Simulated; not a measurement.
**Question.** Name a neutral molecule of B, C, N and H with size of the dipole moment (ωB97M-V/def2-TZVPP) between 1.50 and 1.80 D and HOMO energy (PBE/def2-TZVPP) between -6.85 and -6.55 eV (PBE0-D4/def2-TZVP geometry).

**Answer.** `CCCBN` (1.68 D, -6.68 eV); `C#CBN` (1.77 D, -6.63 eV); `BN=C=N` (1.57 D, -6.68 eV). Other molecules can fit too; these were computed, each in one conformer that needn't be the lowest.

Wall times of runs on species here: PBE0-D4/def2-TZVP vibrational analysis (2 runs), 48 to 76 s each. They ran on 2 threads of Arm Neoverse V1 or Arm Neoverse V2. Shared hosts; development build.
